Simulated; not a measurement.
Species: CH$_{5}$OSi, charge 0, doublet. CH5OSi (SMILES [O]C[SiH3], doublet).
B3LYP-D3(BJ)/def2-TZVP minimum from the program:
```
Si
H 1 1.4750
H 1 1.4750 2 111.32
H 1 1.4818 2 110.76 3 123.70
C 1 1.9528 2 108.94 4 116.14
O 5 1.3234 1 103.41 2 60.81
H 5 1.1048 6 115.98 1 -113.21
H 5 1.1048 7 111.41 6 135.62
```
Charge 0, spin multiplicity 2.

Total energies in cc-pV(D+d)Z, 19 correlated electrons, 7 frozen orbitals. Radicals and triplets start from unrestricted determinants; spin-orbit coupling is neglected. Cores are frozen in correlated methods. No relativity.

```csv
method,program,energy (Eh),minus CCSDT(Q) (mEh)
HF,unnamed code,-404.52734,456.72
MP2,unnamed code,-404.91974,64.32
CCSD,unnamed code,-404.97096,13.10
CCSD(T),unnamed code,-404.98202,2.04
CCSDT(Q),unnamed code,-404.98406,0.00
```

Rough core times of the program's runs on a shared machine: CCSD(T) 20 s, CCSDT(Q) 20 min.
